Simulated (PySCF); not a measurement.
PySCF input file for Zn(Me)2 (C2H6Zn), SMILES [CH3][Zn][CH3], CAM-B3LYP/def2-TZVPD. Geometry: B3LYP-D3(BJ)/def2-SVP. The isomer is the one that the SMILES or the coordinates give; other isomers of the formula were not compared.

```python
import numpy as np
from pyscf import gto, scf, dft, lo
from pyscf.data import radii
from pyscf.prop.polarizability import rks as pol

mol = gto.M(
    atom='''
    Zn   -0.00000000    0.00000000    0.00000000
    C    -0.00000000    0.00000000   -1.95652318
    H    -0.89634561   -0.50247221   -2.35737081
    H     0.88332651   -0.52502197   -2.35737081
    H     0.01301911    1.02749418   -2.35737081
    C     0.00000000   -0.00000000    1.95652318
    H    -0.89634562    0.50247221    2.35737081
    H     0.88332651    0.52502197    2.35737081
    H     0.01301911   -1.02749418    2.35737081
    ''',
    basis='def2-TZVPD',
    charge=0,
    spin=0,
    symmetry=True,
    max_memory=1600,
    verbose=4,
)
mf = dft.RKS(mol, xc='cam-b3lyp').density_fit(auxbasis='def2-universal-jkfit')
mf.grids.level = 3
mf.conv_tol = 1e-10
mf.max_cycle = 100
mf.kernel()
mf.analyze()

dm = mf.make_rdm1()
dma, dmb = (dm[0], dm[1]) if dm.ndim == 3 else (dm / 2, dm / 2)
S, Zs, sl = mol.intor('int1e_ovlp'), mol.atom_charges(), mol.aoslice_by_atom()[:, 2:]
def atom_sum(d, blocks=sl):
    return np.array([d[p0:p1].sum() for p0, p1 in blocks])
pop = {'Mulliken': (atom_sum(np.diag(dma @ S)), atom_sum(np.diag(dmb @ S)))}
for name, c in (('lowdin', lo.orth_ao(mol, 'lowdin', pre_orth_ao=None)), ('meta_lowdin', lo.orth_ao(mol, 'meta_lowdin'))):
    c = S @ c
    pop[name] = (atom_sum(np.diag(c.T @ dma @ c)), atom_sum(np.diag(c.T @ dmb @ c)))
orbo = mf.mo_coeff[:, mf.mo_occ > 0]
c = S @ lo.vec_lowdin(lo.iao.iao(mol, orbo), S)
ref = lo.iao.reference_mol(mol).aoslice_by_atom()[:, 2:]
pop['IAO'] = (atom_sum(np.diag(c.T @ dma @ c), ref), atom_sum(np.diag(c.T @ dmb @ c), ref))
for name, (a, b) in pop.items():
    print(name, 'charges', (Zs - a - b).round(4), 'spin', (a - b).round(4))
PS, RS = (dma + dmb) @ S, (dma - dmb) @ S
mayer = np.array([[(PS[a:b, c:d] * PS[c:d, a:b].T + RS[a:b, c:d] * RS[c:d, a:b].T).sum() for c, d in sl] for a, b in sl])
c = S @ lo.orth_ao(mol, 'lowdin', pre_orth_ao=None)
wa, wb = c.T @ dma @ c, c.T @ dmb @ c
wiberg = np.array([[2 * (wa[a:b, e:f]**2 + wb[a:b, e:f]**2).sum() for e, f in sl] for a, b in sl])
for i in range(mol.natm):
    for j in range(i):
        if max(mayer[i, j], wiberg[i, j]) > 0.1:
            print(f'bond order {mol.atom_symbol(j)}{j + 1}-{mol.atom_symbol(i)}{i + 1}: Mayer {mayer[i, j]:.3f}, Wiberg (Lowdin) {wiberg[i, j]:.3f}')
# multipoles about the centre of nuclear charge
Zn = np.array([gto.charge(mol.atom_pure_symbol(i)) for i in range(mol.natm)])
O = Zn @ mol.atom_coords() / Zn.sum()
R = mol.atom_coords() - O
with mol.with_common_orig(O):
    r, rr = mol.intor('int1e_r'), mol.intor('int1e_rr').reshape(3, 3, mol.nao, mol.nao)
dip = (Zs @ R - np.einsum('xij,ij->x', r, dma + dmb)) * 2.541746473
q2 = np.einsum('a,ax,ay->xy', Zs, R, R) - np.einsum('xyij,ij->xy', rr, dma + dmb)
quad = (1.5 * q2 - 0.5 * np.trace(q2) * np.eye(3)) * 1.3450342
print('dipole / D', dip.round(4), 'traceless quadrupole (Buckingham) / D A', quad.round(4))
# charges fitted to the electrostatic potential on shells of 1.4 to 2.0 van der Waals radii
rv = radii.VDW[Zn]
leb = dft.LebedevGrid.MakeAngularGrid(50)[:, :3]
pts = np.vstack([p for s in (1.4, 1.6, 1.8, 2.0) for i in range(mol.natm) for p in [mol.atom_coord(i) + s * rv[i] * leb]
                 for p in [p[(np.linalg.norm(p[:, None] - mol.atom_coords(), axis=2) >= s * rv - 1e-6).all(1)]]])
A = 1 / np.linalg.norm(pts[:, None] - mol.atom_coords(), axis=2)
V = A @ Zs - np.hstack([np.einsum('gij,ij->g', mol.intor('int1e_grids', grids=p), dma + dmb) for p in np.array_split(pts, 40)])
n = mol.natm
esp = np.linalg.solve(np.block([[A.T @ A, np.ones((n, 1))], [np.ones((1, n)), np.zeros((1, 1))]]), np.r_[A.T @ V, mol.charge])[:n]
print('ESP charges', esp.round(4))
p = pol.Polarizability(mf)
p.max_cycle_cphf = 60
try:
    alpha = p.polarizability()
except RuntimeError as err:
    print('polarisability failed:', err)
```

Output:

```
[...]
MO #110 (A #57), energy= 1.80645319883779 occ= 0
MO #111 (B #54), energy= 1.80645377308673 occ= 0
MO #112 (B #55), energy= 1.81217494253328 occ= 0
MO #113 (A #58), energy= 1.8512322512759 occ= 0
MO #114 (B #56), energy= 1.87837956568841 occ= 0
MO #115 (A #59), energy= 1.90991920362068 occ= 0
MO #116 (B #57), energy= 1.90992132413455 occ= 0
MO #117 (B #58), energy= 2.09535388571332 occ= 0
MO #118 (A #60), energy= 2.09535452328141 occ= 0
MO #119 (A #61), energy= 2.11940279325863 occ= 0
MO #120 (B #59), energy= 2.22473536357887 occ= 0
MO #121 (A #62), energy= 2.23141452849914 occ= 0
MO #122 (B #60), energy= 2.29596486374358 occ= 0
MO #123 (A #63), energy= 2.29596620799611 occ= 0
MO #124 (B #61), energy= 2.36789862812488 occ= 0
MO #125 (A #64), energy= 2.36789873868789 occ= 0
MO #126 (B #62), energy= 2.37800717599483 occ= 0
MO #127 (A #65), energy= 2.5536622433351 occ= 0
MO #128 (B #63), energy= 2.55366558536662 occ= 0
MO #129 (B #64), energy= 2.58709411182913 occ= 0
MO #130 (A #66), energy= 2.5870985981782 occ= 0
MO #131 (A #67), energy= 2.59609032011129 occ= 0
MO #132 (B #65), energy= 2.61083979058853 occ= 0
MO #133 (A #68), energy= 2.63254156109142 occ= 0
MO #134 (B #66), energy= 2.63254157416784 occ= 0
MO #135 (B #67), energy= 2.7181991494533 occ= 0
MO #136 (A #69), energy= 2.7181994206241 occ= 0
MO #137 (A #70), energy= 2.76500114605614 occ= 0
MO #138 (B #68), energy= 2.76500202620523 occ= 0
MO #139 (A #71), energy= 3.00350014681643 occ= 0
MO #140 (B #69), energy= 3.03934484363635 occ= 0
MO #141 (A #72), energy= 3.24569762744969 occ= 0
MO #142 (B #70), energy= 3.2456980063204 occ= 0
MO #143 (A #73), energy= 3.26477772351988 occ= 0
MO #144 (B #71), energy= 3.2647793609536 occ= 0
MO #145 (B #72), energy= 3.29137696626274 occ= 0
MO #146 (A #74), energy= 3.29137889078901 occ= 0
MO #147 (B #73), energy= 3.36841471260342 occ= 0
MO #148 (A #75), energy= 3.36841526171498 occ= 0
MO #149 (B #74), energy= 3.40615704881629 occ= 0
MO #150 (A #76), energy= 3.41048477312116 occ= 0
MO #151 (B #75), energy= 3.41152269222915 occ= 0
MO #152 (A #77), energy= 3.42315631720288 occ= 0
MO #153 (B #76), energy= 3.66233457446706 occ= 0
MO #154 (A #78), energy= 3.66233593001056 occ= 0
MO #155 (A #79), energy= 3.71198715988675 occ= 0
MO #156 (B #77), energy= 3.71198806129328 occ= 0
MO #157 (A #80), energy= 3.72457493163615 occ= 0
MO #158 (B #78), energy= 3.77158073275793 occ= 0
MO #159 (B #79), energy= 4.37141245349262 occ= 0
MO #160 (A #81), energy= 4.37141347822922 occ= 0
MO #161 (A #82), energy= 4.39067792267937 occ= 0
MO #162 (B #80), energy= 4.39067888737447 occ= 0
MO #163 (A #83), energy= 4.3923699544849 occ= 0
MO #164 (B #81), energy= 4.55473573328351 occ= 0
MO #165 (A #84), energy= 4.63661685029923 occ= 0
MO #166 (B #82), energy= 4.96031653065949 occ= 0
MO #167 (A #85), energy= 4.96032426871934 occ= 0
MO #168 (B #83), energy= 5.21900464315326 occ= 0
MO #169 (A #86), energy= 5.2190049944461 occ= 0
MO #170 (A #87), energy= 5.82830467441573 occ= 0
MO #171 (A #88), energy= 6.58977193517321 occ= 0
MO #172 (B #84), energy= 6.59017585462735 occ= 0
MO #173 (B #85), energy= 6.60239079222293 occ= 0
MO #174 (A #89), energy= 6.60240561269148 occ= 0
MO #175 (B #86), energy= 6.63239813116859 occ= 0
MO #176 (A #90), energy= 6.63239814024909 occ= 0
MO #177 (B #87), energy= 6.75743207263004 occ= 0
MO #178 (B #88), energy= 22.2816004196966 occ= 0
MO #179 (A #91), energy= 22.404013498262 occ= 0
 ** Mulliken pop on meta-lowdin orthogonal AOs  **
 ** Mulliken pop  **
pop of  0 Zn 1s           1.99998
pop of  0 Zn 2s           1.99974
pop of  0 Zn 3s           1.99928
pop of  0 Zn 4s           0.96144
pop of  0 Zn 5s           0.00485
pop of  0 Zn 6s           0.00068
pop of  0 Zn 2px          1.99997
pop of  0 Zn 2py          1.99997
pop of  0 Zn 2pz          1.99997
pop of  0 Zn 3px          1.99992
pop of  0 Zn 3py          1.99992
pop of  0 Zn 3pz          1.99995
pop of  0 Zn 4px          0.00144
pop of  0 Zn 4py          0.00144
pop of  0 Zn 4pz          0.02007
pop of  0 Zn 5px          0.00108
pop of  0 Zn 5py          0.00108
pop of  0 Zn 5pz          0.01866
pop of  0 Zn 6px          0.00006
pop of  0 Zn 6py          0.00006
pop of  0 Zn 6pz          0.00015
pop of  0 Zn 7px          0.00001
pop of  0 Zn 7py          0.00001
pop of  0 Zn 7pz          0.00057
pop of  0 Zn 3dxy         1.99827
pop of  0 Zn 3dyz         1.99479
pop of  0 Zn 3dz^2        1.93479
pop of  0 Zn 3dxz         1.99479
pop of  0 Zn 3dx2-y2      1.99827
pop of  0 Zn 4dxy         0.00027
pop of  0 Zn 4dyz         0.00023
pop of  0 Zn 4dz^2        0.00061
pop of  0 Zn 4dxz         0.00023
pop of  0 Zn 4dx2-y2      0.00027
pop of  0 Zn 5dxy         0.00115
pop of  0 Zn 5dyz         0.00076
pop of  0 Zn 5dz^2        0.00068
pop of  0 Zn 5dxz         0.00076
pop of  0 Zn 5dx2-y2      0.00115
pop of  0 Zn 6dxy         0.00003
pop of  0 Zn 6dyz         0.00020
pop of  0 Zn 6dz^2        0.00085
pop of  0 Zn 6dxz         0.00020
pop of  0 Zn 6dx2-y2      0.00003
pop of  0 Zn 4f-3         0.00000
pop of  0 Zn 4f-2         0.00000
pop of  0 Zn 4f-1         0.00000
pop of  0 Zn 4f+0         0.00000
pop of  0 Zn 4f+1         0.00000
pop of  0 Zn 4f+2         0.00000
pop of  0 Zn 4f+3         0.00000
pop of  1 C 1s            1.99988
pop of  1 C 2s            1.15115
pop of  1 C 3s            0.00491
pop of  1 C 4s            0.00161
pop of  1 C 5s            0.00094
pop of  1 C 6s            0.00034
pop of  1 C 2px           1.13230
pop of  1 C 2py           1.13230
pop of  1 C 2pz           1.40526
pop of  1 C 3px           0.00031
pop of  1 C 3py           0.00031
pop of  1 C 3pz           0.00968
pop of  1 C 4px           0.00026
pop of  1 C 4py           0.00026
pop of  1 C 4pz           0.00077
pop of  1 C 3dxy          0.00083
pop of  1 C 3dyz          0.00043
pop of  1 C 3dz^2         0.00254
pop of  1 C 3dxz          0.00043
pop of  1 C 3dx2-y2       0.00083
pop of  1 C 4dxy          0.00021
pop of  1 C 4dyz          0.00060
pop of  1 C 4dz^2         0.00018
pop of  1 C 4dxz          0.00060
pop of  1 C 4dx2-y2       0.00021
pop of  1 C 5dxy          0.00004
pop of  1 C 5dyz          0.00018
pop of  1 C 5dz^2         0.00265
pop of  1 C 5dxz          0.00018
pop of  1 C 5dx2-y2       0.00004
pop of  1 C 4f-3          0.00086
pop of  1 C 4f-2          0.00001
pop of  1 C 4f-1          0.00001
pop of  1 C 4f+0          0.00077
pop of  1 C 4f+1          0.00001
pop of  1 C 4f+2          0.00001
pop of  1 C 4f+3          0.00000
pop of  2 H 1s            0.88456
pop of  2 H 2s            0.00289
pop of  2 H 3s            0.00190
pop of  2 H 2px           0.00036
pop of  2 H 2py           0.00012
pop of  2 H 2pz           0.00130
pop of  2 H 3px           0.00017
pop of  2 H 3py           0.00013
pop of  2 H 3pz           0.00151
pop of  3 H 1s            0.88456
pop of  3 H 2s            0.00289
pop of  3 H 3s            0.00190
pop of  3 H 2px           0.00035
pop of  3 H 2py           0.00013
pop of  3 H 2pz           0.00130
pop of  3 H 3px           0.00017
pop of  3 H 3py           0.00013
pop of  3 H 3pz           0.00151
pop of  4 H 1s            0.88456
pop of  4 H 2s            0.00289
pop of  4 H 3s            0.00190
pop of  4 H 2px           0.00000
pop of  4 H 2py           0.00047
pop of  4 H 2pz           0.00130
pop of  4 H 3px           0.00011
pop of  4 H 3py           0.00019
pop of  4 H 3pz           0.00151
pop of  5 C 1s            1.99988
pop of  5 C 2s            1.15115
pop of  5 C 3s            0.00491
pop of  5 C 4s            0.00161
pop of  5 C 5s            0.00094
pop of  5 C 6s            0.00034
pop of  5 C 2px           1.13230
pop of  5 C 2py           1.13230
pop of  5 C 2pz           1.40526
pop of  5 C 3px           0.00031
pop of  5 C 3py           0.00031
pop of  5 C 3pz           0.00968
pop of  5 C 4px           0.00026
pop of  5 C 4py           0.00026
pop of  5 C 4pz           0.00077
pop of  5 C 3dxy          0.00083
pop of  5 C 3dyz          0.00043
pop of  5 C 3dz^2         0.00254
pop of  5 C 3dxz          0.00043
pop of  5 C 3dx2-y2       0.00083
pop of  5 C 4dxy          0.00021
pop of  5 C 4dyz          0.00060
pop of  5 C 4dz^2         0.00018
pop of  5 C 4dxz          0.00060
pop of  5 C 4dx2-y2       0.00021
pop of  5 C 5dxy          0.00004
pop of  5 C 5dyz          0.00018
pop of  5 C 5dz^2         0.00265
pop of  5 C 5dxz          0.00018
pop of  5 C 5dx2-y2       0.00004
pop of  5 C 4f-3          0.00086
pop of  5 C 4f-2          0.00001
pop of  5 C 4f-1          0.00001
pop of  5 C 4f+0          0.00077
pop of  5 C 4f+1          0.00001
pop of  5 C 4f+2          0.00001
pop of  5 C 4f+3          0.00000
pop of  6 H 1s            0.88456
pop of  6 H 2s            0.00289
pop of  6 H 3s            0.00190
pop of  6 H 2px           0.00036
pop of  6 H 2py           0.00012
pop of  6 H 2pz           0.00130
pop of  6 H 3px           0.00017
pop of  6 H 3py           0.00013
pop of  6 H 3pz           0.00151
pop of  7 H 1s            0.88456
pop of  7 H 2s            0.00289
pop of  7 H 3s            0.00190
pop of  7 H 2px           0.00035
pop of  7 H 2py           0.00013
pop of  7 H 2pz           0.00130
pop of  7 H 3px           0.00017
pop of  7 H 3py           0.00013
pop of  7 H 3pz           0.00151
pop of  8 H 1s            0.88456
pop of  8 H 2s            0.00289
pop of  8 H 3s            0.00190
pop of  8 H 2px           0.00000
pop of  8 H 2py           0.00047
pop of  8 H 2pz           0.00130
pop of  8 H 3px           0.00011
pop of  8 H 3py           0.00019
pop of  8 H 3pz           0.00151
 [note: PySCF takes these on meta-Lowdin orbitals]
 ** Mulliken atomic charges  **
charge of    0Zn =      1.06138
charge of    1C =     -0.85193
charge of    2H =      0.10708
charge of    3H =      0.10708
charge of    4H =      0.10708
charge of    5C =     -0.85193
charge of    6H =      0.10708
charge of    7H =      0.10708
charge of    8H =      0.10708
Dipole moment(X, Y, Z, Debye): -0.00000,  0.00000,  0.00000
Mulliken charges [ 0.2905 -0.641   0.1653  0.1653  0.1653 -0.641   0.1653  0.1653  0.1653] spin [0. 0. 0. 0. 0. 0. 0. 0. 0.]
lowdin charges [ 0.848  -0.3153 -0.0362 -0.0362 -0.0362 -0.3153 -0.0362 -0.0362 -0.0362] spin [0. 0. 0. 0. 0. 0. 0. 0. 0.]
meta_lowdin charges [ 1.0614 -0.8519  0.1071  0.1071  0.1071 -0.8519  0.1071  0.1071  0.1071] spin [0. 0. 0. 0. 0. 0. 0. 0. 0.]
IAO charges [ 1.1724 -0.9933  0.1357  0.1357  0.1357 -0.9933  0.1357  0.1357  0.1357] spin [0. 0. 0. 0. 0. 0. 0. 0. 0.]
bond order Zn1-C2: Mayer 0.675, Wiberg (Lowdin) 0.877
bond order Zn1-H3: Mayer 0.098, Wiberg (Lowdin) 0.129
bond order C2-H3: Mayer 1.024, Wiberg (Lowdin) 1.047
bond order Zn1-H4: Mayer 0.098, Wiberg (Lowdin) 0.129
bond order C2-H4: Mayer 1.024, Wiberg (Lowdin) 1.047
bond order H3-H4: Mayer 0.018, Wiberg (Lowdin) 0.150
bond order Zn1-H5: Mayer 0.098, Wiberg (Lowdin) 0.129
bond order C2-H5: Mayer 1.024, Wiberg (Lowdin) 1.047
bond order H3-H5: Mayer 0.018, Wiberg (Lowdin) 0.150
bond order H4-H5: Mayer 0.018, Wiberg (Lowdin) 0.150
bond order Zn1-C6: Mayer 0.675, Wiberg (Lowdin) 0.877
bond order C2-C6: Mayer 0.036, Wiberg (Lowdin) 0.152
bond order Zn1-H7: Mayer 0.098, Wiberg (Lowdin) 0.129
bond order C6-H7: Mayer 1.024, Wiberg (Lowdin) 1.047
bond order Zn1-H8: Mayer 0.098, Wiberg (Lowdin) 0.129
bond order C6-H8: Mayer 1.024, Wiberg (Lowdin) 1.047
bond order H7-H8: Mayer 0.018, Wiberg (Lowdin) 0.150
bond order Zn1-H9: Mayer 0.098, Wiberg (Lowdin) 0.129
bond order C6-H9: Mayer 1.024, Wiberg (Lowdin) 1.047
bond order H7-H9: Mayer 0.018, Wiberg (Lowdin) 0.150
bond order H8-H9: Mayer 0.018, Wiberg (Lowdin) 0.150
dipole / D [-0.  0.  0.] traceless quadrupole (Buckingham) / D A [[ 3.3936e+00 -0.0000e+00 -0.0000e+00]
 [-0.0000e+00  3.3936e+00 -1.0000e-04]
 [-0.0000e+00 -1.0000e-04 -6.7873e+00]]
ESP charges [ 0.7643 -0.961   0.1932  0.193   0.1926 -0.961   0.1932  0.193   0.1926]
Isotropic polarizability 53.3016071873
Polarizability anisotropy 27.8384999213
```

The calculation finished and met its thresholds.

Cost: very roughly 60 core-seconds.
